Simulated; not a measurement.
`CCC(C)N` + `FB[SeH]` → `C[Se]BF` + `CC(C)N`  (substitution at a C–C bond)

Calculated with an electronic-structure code (gas phase, PBE0-D4/def2-TZVP geometries, no zero-point term in ΔE). CBS: MP2 limit from def2 TZ/QZ plus the TZ coupled-cluster correction, frozen cores. DFT in def2-TZVPP. B3LYP here is the variant with VWN-RPA as its local correlation; programs differ in this. HSE06 is defined as in plane-wave codes. For Se outer-core shells are correlated without core-valence functions, which leaves a few kJ/mol of doubt a bond. Scalar relativity is left out up to krypton. One conformer a species, not always the lowest.

```csv
level,ΔE (kJ/mol),difference from CCSD(T)/CBS
LDA (SPW92),6.4,6.2
PBE-D4,-2.1,-2.3
revPBE-D4,-1.8,-2.0
BLYP-D4,-3.8,-4.0
B97M-V,1.1,0.9
PBE0-D4,0.4,0.2
B3LYP-D4,-1.5,-1.7
r2SCANh-D4,0.3,0.1
r2SCAN0-D4,1.3,1.1
HSE06-D4,0.0,-0.2
BHLYP-D4,0.6,0.4
CAM-B3LYP-D4,2.4,2.2
ωB97M-V,1.4,1.2
B2PLYP,-2.8,-3.0
PBE-QIDH,0.2,0.0
PBE,-3.6,-3.8
revPBE,-6.6,-6.8
BLYP,-6.4,-6.6
r2SCAN,-1.1,-1.3
PBE0,-0.9,-1.1
B3LYP,-3.3,-3.5
r2SCANh,-0.4,-0.6
r2SCAN0,0.6,0.4
HSE06,-1.1,-1.3
BHLYP,0.0,-0.2
LC-ωPBE,2.4,2.2
RPA@PBE/def2-TZVPP,0.1,-0.1
MP2/def2-SVP,15.1,14.9
CCSD/def2-SVP,17.7,17.5
CCSD(T)/def2-SVP,17.5,17.3
HF/def2-TZVPP,1.5,1.3
MP2/def2-TZVPP,-2.3,-2.5
SCS-MP2/def2-TZVPP,-2.2,-2.4
CCSD/def2-TZVPP,1.3,1.1
HF/def2-QZVPP,1.2,1.0
MP2/def2-QZVPP,-2.5,-2.7
SCS-MP2/def2-QZVPP,-2.4,-2.6
HF/CBS(def2),1.2,1.0
MP2/CBS(def2),-2.5,-2.7
CCSD/CBS(def2),1.2,1.0
CCSD(T)/CBS,0.2,0
```

Largest T1 diagnostic among the species: 0.012.

From BLYP to BHLYP (50 % exact exchange), in def2-TZVPP and without D4, ΔE moves by +6.5 kJ/mol. At CCSD(T), def2-SVP lies +17.3 kJ/mol from the extrapolated value and def2-TZVPP +0.2 kJ/mol. Leaving LDA and LC-ωPBE aside and taking each functional with its dispersion term where it has one, the values spread over 6.3 kJ/mol, from BLYP-D4 to CAM-B3LYP-D4. LDA lies +9.9 kJ/mol from PBE without D4.

CCSD(T)/CBS has its own doubt, a few kJ/mol and more with outer-core shells, so smaller differences from it don't rank the levels.

Wall times of runs on species here (5 to 16 atoms): revPBE-D4/def2-TZVPP single point (4 runs), 1.2 to 2.9 s each on 2 to 4 threads; PBE0-D4/def2-TZVPP single point (4 runs), 1.6 to 3.7 s each on 2 to 4 threads; LC-wPBE/def2-TZVPP single point (2 runs), 2 to 4.2 s each on 4 threads; r2SCANh-D4/def2-TZVPP single point (4 runs), 3 to 6.5 s each on 2 to 4 threads; MP2/def2-QZVPP single point (4 runs), 8 to 35 s each on 2 to 4 threads; PBE0-D4/def2-TZVP vibrational analysis (4 runs), 41 s to 4 min each on 2 to 4 threads. They ran on Arm Neoverse V2 or Intel Xeon Platinum 8375C (where recorded). Some hosts were shared, and the program was a development build.
